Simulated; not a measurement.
Computed with an electronic-structure code on PBE0-D4/def2-TZVP structures; ΔE is electronic, products minus reactants. CCSD(T)/CBS adds triple-zeta CCSD(T) − MP2 to the extrapolated MP2 energy (def2 sets, frozen cores). For Se outer-core shells are correlated without core-valence functions, which leaves a few kJ/mol of doubt a bond. Scalar relativity is left out up to krypton. One conformer a species, not always the lowest.

Reaction (substitution at a C–Zn bond): `C[CH2][Zn][F]` + `B[SeH]` → `B[Se]CC` + `[F][ZnH]`

```csv
level,ΔE (kJ/mol)
CCSD(T)/def2-TZVPP,6.3
HF/CBS(def2),5.8
```

Question: What does CCSD(T)/CBS give? (Estimate.)

Answer: the program gave: +9.1 kJ/mol. The listed levels differ from it by -2.8, -3.3 kJ/mol.

Largest T1 diagnostic among the species: 0.018.

The D4 term adds −7.0 kJ/mol with B3LYP and −3.8 kJ/mol with PBE0; it sums over pairs of atoms, weighted by their polarisabilities, and B3LYP, whose exchange is more repulsive, gets the larger term.

B3LYP here is the variant with VWN-RPA as its local correlation; programs differ in this.

Wall-clock times of runs on species here (3 to 11 atoms): PBE0-D4/def2-TZVPP single point (4 runs), 0.81 to 2.8 s each; CCSD(T)/def2-TZVPP single point (2 runs), 9.5 s to 2.3 min each. They ran on 2 to 4 threads of various AMD EPYC and Arm Neoverse processors (where recorded). Some hosts were shared, and the program was a development build.
